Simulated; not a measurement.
Species: Fr4+. Configuration: [Xe] 4f14 5d10 6s1.75 6p3 7p0.25 (fractional occupations, a model configuration). All-electron calculation, Dirac Kohn-Sham, PBE, spin-unpolarised, spherical densities, finite nucleus; open shells fill j = l - 1/2 first; Fermi nuclear charge, rms radius 5.6951 fm. Program: a radial shooting solver on a logarithmic mesh with Libxc functionals.

Normalised radial functions P(r) = r R(r) (large component), r in bohr:

r,6p3/2,7p3/2
0.0009337,0.0008,0.0004
0.001087,0.0011,0.0006
0.001276,0.0015,0.0008
0.001497,0.0020,0.0011
0.001757,0.0027,0.0014
0.002061,0.0036,0.0019
0.002419,0.0047,0.0025
0.002816,0.0062,0.0033
0.003305,0.0082,0.0044
0.003878,0.0109,0.0058
0.004551,0.0143,0.0076
0.005341,0.0187,0.0099
0.006268,0.0243,0.0129
0.007297,0.0309,0.0164
0.008563,0.0395,0.0210
0.01005,0.0500,0.0265
0.01179,0.0624,0.0331
0.01384,0.0767,0.0408
0.01624,0.0926,0.0492
0.01906,0.1093,0.0581
0.02219,0.1247,0.0663
0.02603,0.1384,0.0735
0.03055,0.1467,0.0779
0.03585,0.1461,0.0776
0.04207,0.1326,0.0704
0.04937,0.1029,0.0546
0.05748,0.0581,0.0308
0.06745,-0.0047,-0.0026
0.07916,-0.0769,-0.0410
0.09289,-0.1459,-0.0776
0.109,-0.1940,-0.1030
0.1279,-0.2017,-0.1070
0.1489,-0.1590,-0.0841
0.1748,-0.0606,-0.0315
0.2051,0.0740,0.0401
0.2407,0.2056,0.1097
0.2824,0.2846,0.1510
0.3314,0.2695,0.1415
0.3858,0.1557,0.0794
0.4528,-0.0426,-0.0273
0.5314,-0.2586,-0.1414
0.6236,-0.4121,-0.2187
0.7317,-0.4360,-0.2222
0.8587,-0.3034,-0.1387
1.008,-0.0407,0.0131
1.173,0.2660,0.1784
1.377,0.5663,0.3174
1.616,0.7705,0.3669
1.896,0.8365,0.2945
2.225,0.7654,0.1046
2.611,0.5998,-0.1555
3.039,0.4128,-0.3971
3.567,0.2374,-0.5683
4.186,0.1136,-0.6049
4.912,0.0441,-0.5144
5.764,0.0135,-0.3536
6.764,0.0031,-0.1934
7.875,0.0006,-0.0864
9.241,0.0001,-0.0282
10.84,0.0000,-0.0067
12.73,0.0000,-0.0011

6p3/2: eigenvalue -46.337 eV, 4 radial nodes at r = 0.0667, 0.188, 0.439, 1.03 bohr, <r> = 2.06 bohr, 90 % of the charge inside 2.93 bohr. 7p3/2 (empty): eigenvalue -21.009 eV, 5 radial nodes at r = 0.0667, 0.188, 0.436, 0.995, 2.38 bohr, <r> = 4.14 bohr, 90 % of the charge inside 5.76 bohr.

Timing: the calculation behind this needed 0.24 s of wall time on one thread (processor not recorded).
